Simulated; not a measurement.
The numbers below are computed, except where a source is named.
Fractional charge and spin in the 6p shell of fermium: the spin-up occupation runs from 2 to 3 and the spin-down occupation from 2 to 3; the fullest corner is Fm, [Hg] 5f(up 6, down 6) 7s2 6p(up 3, down 3). Level of theory: scalar-relativistic Kohn-Sham, r2SCAN, spin-polarised, spherical densities, finite nucleus; meta-GGA in the generalised Kohn-Sham scheme; Fermi nuclear charge, rms radius of each element as measured or else 0.836 A^(1/3) + 0.57 fm (a radial shooting solver on a logarithmic mesh with Libxc functionals). Energy (eV) minus the two flat planes that join the four corners (they meet along the diagonal where the two added fractions sum to one electron); zero is where a piecewise linear energy would lie.

| down \ up | 2 | 2.25 | 2.5 | 2.75 | 3 |
|---|---|---|---|---|---|
| 2 | 0.000 | -1.037 | -1.376 | -1.026 | 0.000 |
| 2.25 | -1.037 | -1.296 | -0.870 | 0.228 | -0.931 |
| 2.5 | -1.376 | -0.870 | 0.304 | -0.783 | -1.229 |
| 2.75 | -1.026 | 0.228 | -0.783 | -1.157 | -0.911 |
| 3 | 0.000 | -0.931 | -1.229 | -0.911 | 0.000 |

Corners above the fullest one (they belong to Fm+ and the next ion): (up 3, down 2) 30.596 eV, (up 2, down 3) 30.596 eV, (up 2, down 2) 72.863 eV. With half an added electron in each spin the energy lies 0.304 eV from the planes, and with half an added electron in spin up alone -1.376 eV. The planes are only a guide here: the flat-plane condition holds for ground states with one frontier orbital, while this shell lies below other occupied shells, so the corners above the fullest one are inner-hole states and not the ground states of those ions.

Time and hardware: 15 timed runs behind this needed 0.27 to 0.33 s of wall time each (median 0.3 s), on one thread (processor not recorded).
